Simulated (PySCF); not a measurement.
**Finite-field polarisability of Li⁻ (lithium, charge -1)**

[He] 2s2, closed-shell 1S. Computed with PySCF 2.14 in aug-cc-pVQZ, with no relativity, point nucleus. Frozen: 1s2. Energy changes in a uniform field (μhartree):

```
axis   F (au)        HF       MP2      CCSD   CCSD(T)
   x  0.00043   -98.551   -90.805   -73.711   -73.711
   x  0.00086  -394.195  -364.175  -296.849  -296.849
```

(1) Derive α along x at CCSD(T) from the two fields.

(2) And the mean polarisability at each level?

The polarisability of an anion needs two sets of diffuse s and p functions; this basis lacks them, so these values show the method and not the converged property.

Answers

(1) With ΔE = −αF²/2 − γF⁴/24, α = −(16 ΔE(F) − ΔE(2F))/(6F²) = 795.5 bohr³.

(2) HF 1066, MP2 981.3, CCSD 795.5, CCSD(T) 795.5 bohr³.
